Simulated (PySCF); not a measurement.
```xyz
28

O      1.3667    -2.5818     0.5075
C      1.6201    -1.4356     0.2354
C      0.6669    -0.2841     0.0271
C     -0.6830    -0.2277     0.0888
O     -1.3068     0.9611    -0.1443
C     -2.6529     0.7667    -0.0282
C     -3.6155     1.7501    -0.1974
C     -4.9435     1.3511    -0.0360
C     -5.2899     0.0287     0.2804
C     -4.3029    -0.9391     0.4450
C     -2.9744    -0.5507     0.2858
C     -1.7060    -1.2971     0.3850
O     -1.5253    -2.4614     0.6377
O      1.3637     0.8492    -0.2673
C      2.6940     0.5438    -0.2697
C      3.7159     1.4446    -0.5283
C      5.0154     0.9365    -0.4834
C      5.2779    -0.4110    -0.1932
C      4.2328    -1.2943     0.0625
C      2.9321    -0.7967     0.0202
H     -3.3410     2.7767    -0.4430
H     -5.7356     2.0935    -0.1602
H     -6.3424    -0.2373     0.3970
H     -4.5425    -1.9759     0.6911
H      3.5065     2.4909    -0.7537
H      5.8521     1.6110    -0.6809
H      6.3109    -0.7635    -0.1691
H      4.4066    -2.3480     0.2913
```

Charge 0, multiplicity 1.

Problem. Give the Mulliken and meta-Löwdin atomic charges from ωB97X-D3(BJ)/def2-SVP // PBE0-D3(BJ)/def2-SVP (PySCF 2.14.0).

Solution. 
```tsv
atom	Mulliken (e)	meta-Löwdin (e)
O1	-0.12	-0.37
C2	0.21	0.33
C3	0.04	0.14
C4	0.04	0.14
O5	-0.26	-0.29
C6	0.25	0.22
C7	-0.08	-0.14
C8	0.02	-0.07
C9	-0.01	-0.12
C10	0.00	-0.06
C11	-0.13	-0.10
C12	0.21	0.33
O13	-0.12	-0.37
O14	-0.26	-0.29
C15	0.25	0.22
C16	-0.08	-0.14
C17	0.02	-0.07
C18	-0.01	-0.12
C19	0.00	-0.06
C20	-0.13	-0.10
H21	0.01	0.12
H22	0.02	0.11
H23	0.02	0.11
H24	0.02	0.12
H25	0.01	0.12
H26	0.02	0.11
H27	0.02	0.11
H28	0.02	0.12
```
